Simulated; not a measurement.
Level of theory: the program with r2SCAN-D4/def2-SVP. No frequencies were computed at this level; a stability line speaks of the orbitals, not of the geometry.

Input:
```yaml
crystal:
  periodic: [false, false, false]
  atoms:
    - { symbol: Ti, position_ang: [-0.140239, 0.110863, -0.29502] }
    - { symbol: O, position_ang: [-1.498362, -0.862766, -0.065691] }
    - { symbol: H, position_ang: [-2.206655, -1.490609, 0.065867] }
    - { symbol: O, position_ang: [1.210804, 1.094238, -0.52391] }
    - { symbol: H, position_ang: [1.959925, 1.671157, -0.660105] }
basis:
  gaussian: { orbitals: def2-svp }
hamiltonian:
  xc: r2scan
  dispersion: d4
relax:
  max_steps: 150
magnetization:
  spin_polarized: true
  initial_magnetization: 2
```

Output:

```
[...]
reference -27234.40734456 eV, -1000.8460097683 hartree; 21, 19 occupied and 48, 50 virtual orbitals, 782 factors
relax step   6: F+E_penalty+E_count = -27234.42132982 eV  Δ(F+E_penalty+E_count) = -3.696e-5 eV  max|allowed force component| = 7.393e-3 eV/Å  Δτ_max = 0.0055 Å  (150 SCF iters, accepted)
these checks for a lower state are left out or cut short: starts, cluster_reference, orbital_swaps, neighbouring_geometries, increment
782 factors; their error is unknown
mean field evaluation 320: about -27234.4074 eV, gradient 6.0e-4 eV
mean field -27234.40736852 eV, -1000.8460106486 hartree, gradient 1.7e-9 eV, S^2 2.010975; 0 other end points of the search recorded, 0 dependent functions left out
reference -27234.40740631 eV, -1000.8460120375 hartree; 21, 19 occupied and 48, 50 virtual orbitals, 782 factors
relax step   7: F+E_penalty+E_count = -27234.42139245 eV  Δ(F+E_penalty+E_count) = -6.263e-5 eV  max|allowed force component| = 1.619e-2 eV/Å  Δτ_max = 0.0121 Å  (134 SCF iters, accepted)
these checks for a lower state are left out or cut short: starts, cluster_reference, orbital_swaps, neighbouring_geometries, increment
782 factors; their error is unknown
mean field evaluation 352: about -27234.4061 eV, gradient 6.4e-5 eV
mean field -27234.40609735 eV, -1000.8459639342 hartree, gradient 6.3e-10 eV, S^2 2.010899; 0 other end points of the search recorded, 0 dependent functions left out
reference -27234.40613506 eV, -1000.8459653199 hartree; 21, 19 occupied and 48, 50 virtual orbitals, 782 factors
relax step   8: F+E_penalty+E_count = -27234.42011534 eV  Δ(F+E_penalty+E_count) = +1.277e-3 eV  max|allowed force component| = 3.176e-1 eV/Å  Δτ_max = 0.1150 Å  (134 SCF iters, rejected (line search))
these checks for a lower state are left out or cut short: starts, cluster_reference, orbital_swaps, neighbouring_geometries, increment
782 factors; their error is unknown
mean field evaluation 384: about -27234.4075 eV, gradient 8.2e-6 eV
mean field -27234.40745495 eV, -1000.8460138251 hartree, gradient 2.0e-9 eV, S^2 2.010962; 0 other end points of the search recorded, 0 dependent functions left out
reference -27234.40749276 eV, -1000.8460152144 hartree; 21, 19 occupied and 48, 50 virtual orbitals, 782 factors
relax step   9: F+E_penalty+E_count = -27234.42148100 eV  Δ(F+E_penalty+E_count) = -8.855e-5 eV  max|allowed force component| = 1.350e-2 eV/Å  Δτ_max = 0.0105 Å  (141 SCF iters, accepted)
these checks for a lower state are left out or cut short: starts, cluster_reference, orbital_swaps, neighbouring_geometries, increment
782 factors; their error is unknown
mean field evaluation 416: about -27234.4077 eV, gradient 1.1e-9 eV
mean field -27234.40769255 eV, -1000.8460225565 hartree, gradient 1.1e-9 eV, S^2 2.010911; 0 other end points of the search recorded, 0 dependent functions left out
reference -27234.40773031 eV, -1000.8460239444 hartree; 21, 19 occupied and 48, 50 virtual orbitals, 782 factors
relax step  10: F+E_penalty+E_count = -27234.42171731 eV  Δ(F+E_penalty+E_count) = -2.363e-4 eV  max|allowed force component| = 1.580e-1 eV/Å  Δτ_max = 0.0735 Å  (141 SCF iters, accepted)
these checks for a lower state are left out or cut short: starts, cluster_reference, orbital_swaps, neighbouring_geometries, increment
782 factors; their error is unknown
mean field -27234.40821415 eV, -1000.8460417250 hartree, gradient 1.1e-9 eV, S^2 2.010910; 0 other end points of the search recorded, 0 dependent functions left out
reference -27234.40825193 eV, -1000.8460431136 hartree; 21, 19 occupied and 48, 50 virtual orbitals, 782 factors
relax step  11: F+E_penalty+E_count = -27234.42224102 eV  Δ(F+E_penalty+E_count) = -5.237e-4 eV  max|allowed force component| = 1.115e-1 eV/Å  Δτ_max = 0.0037 Å  (189 SCF iters, accepted)
these checks for a lower state are left out or cut short: starts, cluster_reference, orbital_swaps, neighbouring_geometries, increment
782 factors; their error is unknown
mean field evaluation 448: about -27234.4375 eV, gradient 5.1e-2 eV
mean field -27234.40976719 eV, -1000.8460987984 hartree, gradient 2.0e-9 eV, S^2 2.010819; 0 other end points of the search recorded, 0 dependent functions left out
reference -27234.40980504 eV, -1000.8461001891 hartree; 21, 19 occupied and 48, 50 virtual orbitals, 782 factors
relax step  12: F+E_penalty+E_count = -27234.42380477 eV  Δ(F+E_penalty+E_count) = -1.564e-3 eV  max|allowed force component| = 1.192e-1 eV/Å  Δτ_max = 0.0543 Å  (151 SCF iters, accepted)
these checks for a lower state are left out or cut short: starts, cluster_reference, orbital_swaps, neighbouring_geometries, increment
782 factors; their error is unknown
mean field evaluation 480: about -27234.3830 eV, gradient 2.2e-4 eV
mean field -27234.38296258 eV, -1000.8451137469 hartree, gradient 2.5e-9 eV, S^2 2.010497; 0 other end points of the search recorded, 0 dependent functions left out
reference -27234.38300036 eV, -1000.8451151352 hartree; 21, 19 occupied and 48, 50 virtual orbitals, 782 factors
relax step  13: F+E_penalty+E_count = -27234.39701042 eV  Δ(F+E_penalty+E_count) = +2.679e-2 eV  max|allowed force component| = 1.181e0 eV/Å  Δτ_max = 0.1952 Å  (130 SCF iters, rejected (line search))
these checks for a lower state are left out or cut short: starts, cluster_reference, orbital_swaps, neighbouring_geometries, increment
782 factors; their error is unknown
mean field evaluation 512: about -27234.4122 eV, gradient 5.9e-5 eV
mean field -27234.41224906 eV, -1000.8461900053 hartree, gradient 1.2e-9 eV, S^2 2.010577; 0 other end points of the search recorded, 0 dependent functions left out
reference -27234.41228715 eV, -1000.8461914049 hartree; 21, 19 occupied and 48, 50 virtual orbitals, 782 factors
relax step  14: F+E_penalty+E_count = -27234.42632308 eV  Δ(F+E_penalty+E_count) = -2.518e-3 eV  max|allowed force component| = 4.160e-2 eV/Å  Δτ_max = 0.0720 Å  (138 SCF iters, accepted)
these checks for a lower state are left out or cut short: starts, cluster_reference, orbital_swaps, neighbouring_geometries, increment
782 factors; their error is unknown
mean field evaluation 544: about -27234.4135 eV, gradient 3.5e-7 eV
mean field -27234.41348750 eV, -1000.8462355173 hartree, gradient 3.1e-9 eV, S^2 2.010476; 0 other end points of the search recorded, 0 dependent functions left out
reference -27234.41352564 eV, -1000.8462369187 hartree; 21, 19 occupied and 48, 50 virtual orbitals, 782 factors
relax step  15: F+E_penalty+E_count = -27234.42756997 eV  Δ(F+E_penalty+E_count) = -1.247e-3 eV  max|allowed force component| = 1.112e-1 eV/Å  Δτ_max = 0.0460 Å  (132 SCF iters, accepted)
these checks for a lower state are left out or cut short: starts, cluster_reference, orbital_swaps, neighbouring_geometries, increment
782 factors; their error is unknown
mean field evaluation 576: about -27234.4129 eV, gradient 4.8e-9 eV
mean field -27234.41286469 eV, -1000.8462126294 hartree, gradient 4.8e-9 eV, S^2 2.010107; 0 other end points of the search recorded, 0 dependent functions left out
reference -27234.41290306 eV, -1000.8462140394 hartree; 21, 19 occupied and 48, 50 virtual orbitals, 782 factors
relax step  16: F+E_penalty+E_count = -27234.42699058 eV  Δ(F+E_penalty+E_count) = +5.794e-4 eV  max|allowed force component| = 3.983e-1 eV/Å  Δτ_max = 0.1093 Å  (130 SCF iters, rejected (line search))
these checks for a lower state are left out or cut short: starts, cluster_reference, orbital_swaps, neighbouring_geometries, increment
782 factors; their error is unknown
mean field -27234.41528436 eV, -1000.8463015506 hartree, gradient 1.5e-9 eV, S^2 2.010268; 0 other end points of the search recorded, 0 dependent functions left out
reference -27234.41532270 eV, -1000.8463029594 hartree; 21, 19 occupied and 48, 50 virtual orbitals, 782 factors
relax step  17: F+E_penalty+E_count = -27234.42939722 eV  Δ(F+E_penalty+E_count) = -1.827e-3 eV  max|allowed force component| = 8.384e-2 eV/Å  Δτ_max = 0.0537 Å  (128 SCF iters, accepted)
these checks for a lower state are left out or cut short: starts, cluster_reference, orbital_swaps, neighbouring_geometries, increment
782 factors; their error is unknown
mean field evaluation 608: about -27234.4152 eV, gradient 2.0e-4 eV
mean field -27234.41521262 eV, -1000.8462989142 hartree, gradient 4.9e-9 eV, S^2 2.010013; 0 other end points of the search recorded, 0 dependent functions left out
reference -27234.41525115 eV, -1000.8463003303 hartree; 21, 19 occupied and 48, 50 virtual orbitals, 782 factors
relax step  18: F+E_penalty+E_count = -27234.42936054 eV  Δ(F+E_penalty+E_count) = +3.668e-5 eV  max|allowed force component| = 1.960e-1 eV/Å  Δτ_max = 0.0731 Å  (130 SCF iters, rejected (line search))
these checks for a lower state are left out or cut short: starts, cluster_reference, orbital_swaps, neighbouring_geometries, increment
782 factors; their error is unknown
mean field evaluation 640: about -27234.4165 eV, gradient 9.4e-6 eV
mean field -27234.41654927 eV, -1000.8463480349 hartree, gradient 3.0e-6 eV, S^2 2.010124; 0 other end points of the search recorded, 0 dependent functions left out
reference -27234.41658775 eV, -1000.8463494492 hartree; 21, 19 occupied and 48, 50 virtual orbitals, 782 factors
relax step  19: F+E_penalty+E_count = -27234.43068545 eV  Δ(F+E_penalty+E_count) = -1.288e-3 eV  max|allowed force component| = 3.877e-2 eV/Å  Δτ_max = 0.0366 Å  (115 SCF iters, accepted)
these checks for a lower state are left out or cut short: starts, cluster_reference, orbital_swaps, neighbouring_geometries, increment
782 factors; their error is unknown
mean field -27234.41737316 eV, -1000.8463783127 hartree, gradient 3.4e-9 eV, S^2 2.009982; 0 other end points of the search recorded, 0 dependent functions left out
reference -27234.41741177 eV, -1000.8463797314 hartree; 21, 19 occupied and 48, 50 virtual orbitals, 782 factors
relax step  20: F+E_penalty+E_count = -27234.43153077 eV  Δ(F+E_penalty+E_count) = -8.453e-4 eV  max|allowed force component| = 4.310e-2 eV/Å  Δτ_max = 0.0366 Å  (130 SCF iters, accepted)
these checks for a lower state are left out or cut short: starts, cluster_reference, orbital_swaps, neighbouring_geometries, increment
782 factors; their error is unknown
mean field evaluation 672: about -27234.4176 eV, gradient 8.3e-5 eV
mean field -27234.41762098 eV, -1000.8463874199 hartree, gradient 3.4e-9 eV, S^2 2.009924; 0 other end points of the search recorded, 0 dependent functions left out
reference -27234.41765965 eV, -1000.8463888408 hartree; 21, 19 occupied and 48, 50 virtual orbitals, 782 factors
relax step  21: F+E_penalty+E_count = -27234.43178886 eV  Δ(F+E_penalty+E_count) = -2.581e-4 eV  max|allowed force component| = 2.081e-2 eV/Å  Δτ_max = 0.0121 Å  (126 SCF iters, accepted)
these checks for a lower state are left out or cut short: starts, cluster_reference, orbital_swaps, neighbouring_geometries, increment
782 factors; their error is unknown
mean field evaluation 704: about -27234.4179 eV, gradient 3.8e-7 eV
mean field -27234.41794832 eV, -1000.8463994494 hartree, gradient 4.5e-9 eV, S^2 2.009817; 0 other end points of the search recorded, 0 dependent functions left out
reference -27234.41798709 eV, -1000.8464008738 hartree; 21, 19 occupied and 48, 50 virtual orbitals, 782 factors
relax step  22: F+E_penalty+E_count = -27234.43213452 eV  Δ(F+E_penalty+E_count) = -3.457e-4 eV  max|allowed force component| = 2.308e-3 eV/Å  Δτ_max = 0.0269 Å  (130 SCF iters, accepted)
these checks for a lower state are left out or cut short: starts, cluster_reference, orbital_swaps, neighbouring_geometries, increment
782 factors; their error is unknown
mean field -27234.41799371 eV, -1000.8464011175 hartree, gradient 4.5e-9 eV, S^2 2.009703; 0 other end points of the search recorded, 0 dependent functions left out
reference -27234.41803256 eV, -1000.8464025449 hartree; 21, 19 occupied and 48, 50 virtual orbitals, 782 factors
relax step  23: F+E_penalty+E_count = -27234.43219842 eV  Δ(F+E_penalty+E_count) = -6.389e-5 eV  max|allowed force component| = 2.080e-2 eV/Å  Δτ_max = 0.0276 Å  (129 SCF iters, accepted)
these checks for a lower state are left out or cut short: starts, cluster_reference, orbital_swaps, neighbouring_geometries, increment
782 factors; their error is unknown
mean field evaluation 736: about -27234.4180 eV, gradient 1.1e-3 eV
mean field -27234.41801723 eV, -1000.8464019817 hartree, gradient 6.9e-9 eV, S^2 2.009732; 0 other end points of the search recorded, 0 dependent functions left out
reference -27234.41805606 eV, -1000.8464034087 hartree; 21, 19 occupied and 48, 50 virtual orbitals, 782 factors
relax step  24: F+E_penalty+E_count = -27234.43221844 eV  Δ(F+E_penalty+E_count) = -2.003e-5 eV  max|allowed force component| = 8.600e-3 eV/Å  Δτ_max = 0.0070 Å  (122 SCF iters, accepted)
782 factors; their error is unknown
mean field evaluation 768: about -27234.4180 eV, gradient 3.3e-3 eV
mean field evaluation 800: about -27234.4153 eV, gradient 6.1e-1 eV
mean field evaluation 832: about -27234.4452 eV, gradient 8.6e-2 eV
mean field -27234.41801723 eV, -1000.8464019817 hartree, gradient 6.9e-9 eV, S^2 2.009732; 7 other end points of the search recorded, 0 dependent functions left out
reference -27234.41805606 eV, -1000.8464034087 hartree; 21, 19 occupied and 48, 50 virtual orbitals, 782 factors
Total energy: -27234.43225727 eV, -1000.8469252936 hartree
Atom 0 at    -0.426483     0.502301    -0.261888 Å, force    -0.002234     0.003216     0.000415 eV/Å
Atom 1 at    -1.592293    -0.853124    -0.046999 Å, force    -0.002081    -0.007720     0.000279 eV/Å
Atom 2 at    -1.990078    -1.722732     0.035859 Å, force     0.001115     0.004539    -0.000155 eV/Å
Atom 3 at     1.197411     1.232983    -0.529345 Å, force     0.008600    -0.000171    -0.001370 eV/Å
Atom 4 at     2.136916     1.363456    -0.676487 Å, force    -0.005400     0.000136     0.000831 eV/Å
Dipole moment:     0.118439    -0.161707    -0.014599 e Å
```

Cost: very roughly 22 core-minutes.
